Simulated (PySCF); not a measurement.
Computed with PBE-D3(BJ)/def2-TZVP // B3LYP-D3(BJ)/def2-SVP (PySCF). Isolated molecules, 0 K electronic values unless said otherwise. One relaxed conformer stands for a flexible species; it need not be the lowest. Excitations are Tamm–Dancoff values on a coarser integration grid. The basis has no diffuse functions, so Rydberg states are missing or too high.

Reference species (SMILES): `c1cc(ccc2-c1cc(B)c2)F` (neutral, multiplicity 1).

```
Item                  Result
-------------------  -------
T1 excitation (TDA)  1.63 eV
S1 excitation (TDA)  2.03 eV
```

Changed species: `Bc1ccc(F)cc2cccc1-2`.

### Question
Give the shifts of the T1 excitation (TDA) and S1 excitation (TDA).

### Answer
the T1 excitation (TDA) drops by 0.36 eV, to 1.27 eV; the S1 excitation (TDA) falls by 0.27 eV, to 1.76 eV.
